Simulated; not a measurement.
Species: the cobalt ion Co+. Configuration: [Ar] 3d8 (the NIST ground configuration).

All-electron calculation, non-relativistic Kohn-Sham, BLYP, spin-unpolarised, spherical densities, point nucleus. Program: a radial shooting solver on a logarithmic mesh with Libxc functionals.

Energy parts (eV):
part                      energy
total                 -37619.772
kinetic                37592.908
electron-nucleus      -89551.250
Hartree                15949.911
exchange-correlation   -1611.341

Orbitals (lengths in bohr, moments of r in powers of bohr; <r^-3> diverges for s and p1/2; r(90%) holds 90 % of the orbital's charge):
orbital,occ.,eigenvalue (eV),<r^4>,<r^-3>,r(90%),<r^2>
1s,2,-7521.525,0.00004805,-,0.101,0.004341
2s,2,-885.4340,0.01083,-,0.400,0.07895
2p,6,-769.3585,0.007973,528.4,0.370,0.06277
3s,2,-102.7845,0.8437,-,1.18,0.7171
3p,6,-68.2277,1.178,65.20,1.28,0.8108
3d,8,-12.3752,9.776,5.466,2.05,1.779

The highest occupied level is 3d at -12.375 eV. For comparison, the ionisation energy in NIST's Atomic Spectra Database is 17.084 eV (measured). In exact Kohn-Sham theory the highest level is minus the ionisation energy, but local and semilocal functionals leave it too shallow, through self-interaction and a potential that decays too fast; potentials with the right tail come closer.

Beside tabulated values, note that spin-unpolarised runs miss the spin-polarisation part of the exchange energy of open shells.

The run behind this took 0.1 s on one thread (processor not recorded).
